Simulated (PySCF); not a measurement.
Species: C5H6F3PSi.
Structure used (PBE0-D3(BJ)/def2-SVP), in Å, numbered top down from 1:
```xyz
16
C5H6F3PSi angstrom
C     -1.9333   -1.7315    0.3899
C     -0.7315   -1.1269    0.3747
C     -0.5302    0.2890    0.1068
Si    -2.0283    1.3673   -0.3086
P      0.8982    1.1945    0.0743
C      2.2562    0.0879    0.5653
F      2.0926   -1.0751    1.2130
C      3.5337    0.4491    0.3365
F      3.8732    1.5533   -0.2680
F      4.5695   -0.2546    0.6924
H     -2.8699   -1.1922    0.2155
H     -2.0179   -2.8037    0.5827
H      0.1540   -1.7369    0.5633
H     -2.9906    1.3956    0.8357
H     -1.5491    2.7515   -0.5886
H     -2.7456    0.8309   -1.5055
```

Level: PBE0/pcSseg-1 and CAM-B3LYP/def2-SVPD in PySCF, non-relativistic, on one gas-phase PBE0-D3(BJ)/def2-SVP geometry that isn't relaxed in the solvent. The solvent is an IEF-PCM continuum (cavity from Bondi-type radii × 1.2). Specific hydrogen bonds and non-electrostatic terms are outside this model.

Gas phase at PBE0/pcSseg-1: HOMO -6.74 eV, LUMO -2.65 eV, dipole 0.88 D.

Task: What does the continuum do to the energy, the frontier levels and the dipole at PBE0/pcSseg-1 in benzene and acetone?

Result: 
```json
{"solvent": "benzene", "ε": "2.271", "E(solvent) − E(gas) (kJ/mol)": "-3.90", "polarisation term (kJ/mol)": "-4.04", "distortion of the solute (kJ/mol)": "0.14", "HOMO (eV)": "-6.68", "LUMO (eV)": "-2.59", "dipole (D)": "1.01"}
{"solvent": "acetone", "ε": "20.49", "E(solvent) − E(gas) (kJ/mol)": "-8.63", "polarisation term (kJ/mol)": "-9.32", "distortion of the solute (kJ/mol)": "0.69", "HOMO (eV)": "-6.65", "LUMO (eV)": "-2.56", "dipole (D)": "1.16"}
```

The first energy column is the sum of the next two and covers electrostatics alone. From benzene to acetone the lowering changes by a factor 2.21, Onsager's factor (ε − 1)/(2ε + 1) by 2.02 and ε itself by 9.0.

Task: Give the dipole vector in the frame of the coordinates (D, pointing from negative to positive charge), gas and acetone.

Result: Gas (-0.54, -0.68, -0.11), solvent (-0.69, -0.92, -0.12). Its length changes by +32 % and its direction by 2°.

Task: Which Mulliken charges (PBE0/pcSseg-1) respond most in acetone (means over atoms taken as equivalent)?

Result: 
| atoms | environment | gas (e) | solvent (e) | change |
| --- | --- | --- | --- | --- |
| C2 | alkene CH carbon | -0.075 | -0.096 | -0.021 |
| C8 | =CF2 carbon | +0.591 | +0.609 | +0.018 |
| H12 | vinylic hydrogen | +0.135 | +0.150 | +0.015 |
| P5 | phosphorus bonded to 2 C | +0.488 | +0.473 | -0.015 |
| H11 | vinylic hydrogen | +0.148 | +0.163 | +0.015 |
| C1 | terminal =CH2 carbon | -0.177 | -0.186 | -0.009 |
| Si4 | SiH3 silicon | +0.525 | +0.534 | +0.009 |
| F7 | vinyl fluorine | -0.264 | -0.271 | -0.007 |

Gas phase at CAM-B3LYP/def2-SVPD: HOMO -7.90 eV, LUMO -1.66 eV, dipole 0.96 D.

Task: What does the continuum do to the energy, the frontier levels and the dipole at CAM-B3LYP/def2-SVPD in acetone?

Result: 
```tsv
solvent	ε	E(solvent) − E(gas) (kJ/mol)	polarisation term (kJ/mol)	distortion of the solute (kJ/mol)	HOMO (eV)	LUMO (eV)	dipole (D)
acetone	20.49	-8.55	-9.31	0.76	-7.78	-1.53	1.26
```

Task: How does the static polarisability (CAM-B3LYP/def2-SVPD, frozen core, with the continuum's full static response) change?

Result: 
```
 medium  isotropic (au)  principal values (au)  ⟨r²⟩ of the electrons (bohr²)
    gas           131.9     77.7, 115.6, 202.3                         2540.4
acetone           188.4    110.5, 156.5, 298.2                         2539.9
```

The isotropic value in acetone is 1.43 times the gas-phase one; no cavity-field correction is applied. ⟨r²⟩ is taken about the centre of nuclear charge.

Wall times with 16 atoms in the input: PBE0/pcSseg-1 NMR shielding (3 runs), 35 to 43 s each; TDDFT CAM-B3LYP/def2-SVPD (2 runs), 72 s to 3.6 min each. They ran on one thread of Arm Neoverse V1. This isn't a like-for-like benchmark. The hosts were shared with other jobs.
